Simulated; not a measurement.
Values are calculated unless marked as measured or tabulated.
Ionisation ladder of platinum, from Pt I to Pt XXII. Each ion is in the ground configuration listed by NIST, and IE = E(next ion) - E(this ion). Code: a radial shooting solver on a logarithmic mesh with Libxc functionals. Model: scalar-relativistic Kohn-Sham, exchange-only LDA, spin-polarised, spherical densities, point nucleus; open shells are filled with parallel spins first (spin-orbit coupling, left out, can overturn this in heavy ions).

| species | configuration | E (hartree) | IE, Delta-SCF (eV) | -e(HOMO) (eV) | HOMO | <r> HOMO (bohr) | IE, NIST (eV) | kind | error (eV) |
|---|---|---|---|---|---|---|---|---|---|
| Pt I | [Xe] 4f14 5d9 6s1 | -18395.1240 | 8.887 | 4.568 | 5d down | 1.70 | 8.959 | exp. | -0.072 |
| Pt II | [Xe] 4f14 5d9 | -18394.7974 | 18.272 | 12.892 | 5d down | 1.67 | 18.6 | exp. | -0.288 |
| Pt III | [Xe] 4f14 5d8 | -18394.1259 | 29.913 | 23.892 | 5d down | 1.57 | 29 | theory | +0.913 |
| Pt IV | [Xe] 4f14 5d7 | -18393.0267 | 42.638 | 36.126 | 5d down | 1.50 | 43 | theory | -0.362 |
| Pt V | [Xe] 4f14 5d6 | -18391.4598 | 56.186 | 49.310 | 5d down | 1.44 | 56 | theory | +0.186 |
| Pt VI | [Xe] 4f14 5d5 | -18389.3949 | 75.814 | 68.169 | 5d up | 1.39 | 75 | theory | +0.814 |
| Pt VII | [Xe] 4f14 5d4 | -18386.6088 | 91.603 | 83.628 | 5d up | 1.34 | 91 | theory | +0.603 |
| Pt VIII | [Xe] 4f14 5d3 | -18383.2425 | 108.01 | 99.747 | 5d up | 1.31 | 109 | theory | -1.0 |
| Pt IX | [Xe] 4f14 5d2 | -18379.2731 | 124.96 | 116.45 | 5d up | 1.27 | 126 | theory | -1.0 |
| Pt X | [Xe] 4f14 5d1 | -18374.6810 | 142.35 | 133.64 | 5d up | 1.24 | 145 | semi-emp. | -2.6 |
| Pt XI | [Xe] 4f14 | -18369.4498 | 222.81 | 212.42 | 5p | 1.02 | 220 | semi-emp. | +2.4 |
| Pt XII | [Kr] 4d10 4f14 5s2 5p5 | -18361.2618 | 244.01 | 233.53 | 5p down | 1.01 | 245 | theory | -1.0 |
| Pt XIII | [Kr] 4d10 4f14 5s2 5p4 | -18352.2946 | 265.30 | 254.82 | 5p down | 0.993 | 269 | theory | -3.7 |
| Pt XIV | [Kr] 4d10 4f14 5s2 5p3 | -18342.5450 | 292.46 | 281.43 | 5p up | 0.981 | 293 | theory | -0.5 |
| Pt XV | [Kr] 4d10 4f14 5s2 5p2 | -18331.7972 | 314.99 | 303.89 | 5p up | 0.969 | 332 | theory | -17.0 |
| Pt XVI | [Kr] 4d10 4f14 5s2 5p1 | -18320.2216 | 337.56 | 326.48 | 5p up | 0.957 | 358 | theory | -20.4 |
| Pt XVII | [Kr] 4d10 4f14 5s2 | -18307.8165 | 415.60 | 395.84 | 4f | 0.491 | 392 | theory | +23.6 |
| Pt XVIII | [Kr] 4d10 4f13 5s2 | -18292.5435 | 456.05 | 434.63 | 5s down | 0.854 | 445 | theory | +11.1 |
| Pt XIX | [Kr] 4d10 4f12 5s2 | -18275.7837 | 477.52 | 465.17 | 5s down | 0.841 | 479 | theory | -1.5 |
| Pt XX | [Kr] 4d10 4f12 5s1 | -18258.2354 | 507.23 | 494.59 | 5s up | 0.832 | 507 | theory | +0.2 |
| Pt XXI | [Kr] 4d10 4f12 | -18239.5952 | 561.67 | 540.01 | 4f down | 0.467 | 550 | theory | +11.7 |
| Pt XXII | [Kr] 4d10 4f11 | -18218.9543 | 605.89 | 583.66 | 4f down | 0.459 | 610 | theory | -4.1 |

Reference values: NIST Atomic Spectra Database (exp. = measured, semi-emp. = semi-empirical, theory = theoretical value adopted there). Errors are taken from the NIST values before rounding. The ionisation energy per charge of the ion left behind rises most, in proportion, at Pt XI ([Xe] 4f14), from 14.235 to 20.255 eV. Against the entries that are not theoretical the mean signed error is -0.8 % and the largest -1.8 %. Open shells are spherical and high-spin; term and fine-structure splittings are not resolved. Spin-orbit splitting is averaged out at the scalar-relativistic level.

Timing: 23 timed runs behind this took 0.22 to 0.3 s of wall time each (median 0.27 s), on one thread (processor not recorded).
